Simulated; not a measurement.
Task: The mean radii <r> (bohr) of the occupied orbitals of an atom or ion are listed with their occupations. All-electron calculation, non-relativistic Kohn-Sham, LB94 model potential, spin-polarised, spherical densities, point nucleus. Program: a radial shooting solver on a logarithmic mesh with Libxc functionals.

| orbital | occ. | <r> |
|---|---|---|
| 1s up | 1 | 0.01574 |
| 1s down | 1 | 0.01574 |
| 2s up | 1 | 0.06574 |
| 2s down | 1 | 0.06574 |
| 2p up | 3 | 0.05538 |
| 2p down | 3 | 0.05539 |
| 3s up | 1 | 0.1630 |
| 3s down | 1 | 0.1630 |
| 3p up | 3 | 0.1544 |
| 3p down | 3 | 0.1544 |
| 3d up | 5 | 0.1335 |
| 3d down | 5 | 0.1335 |
| 4s up | 1 | 0.3456 |
| 4s down | 1 | 0.3457 |
| 4p up | 3 | 0.3441 |
| 4p down | 3 | 0.3442 |
| 4d up | 5 | 0.3383 |
| 4d down | 5 | 0.3384 |
| 4f up | 7 | 0.3211 |
| 4f down | 7 | 0.3212 |
| 5s up | 1 | 0.6976 |
| 5s down | 1 | 0.6974 |
| 5p up | 3 | 0.7219 |
| 5p down | 3 | 0.7217 |
| 5d up | 5 | 0.7822 |
| 5d down | 5 | 0.7819 |
| 6s up | 1 | 1.360 |
| 6s down | 1 | 1.354 |
| 5f up | 3 | 0.9436 |
| 6p up | 2 | 1.441 |

Name the element and its charge. Open shells, if any, are filled with parallel spins first.

Result: Z = 96, curium, charge +11: Cm11+ in [Hg] 5f3 6p2. The 1s radius gives Z: for a bare nucleus <r> = 1.5/Z, 0.01562 bohr for Z = 96, and screening makes it slightly larger (0.01574 here). The occupations add up to 85, and the charge is Z minus that.

Time and hardware: the run behind this took 0.32 s on one thread (processor not recorded).
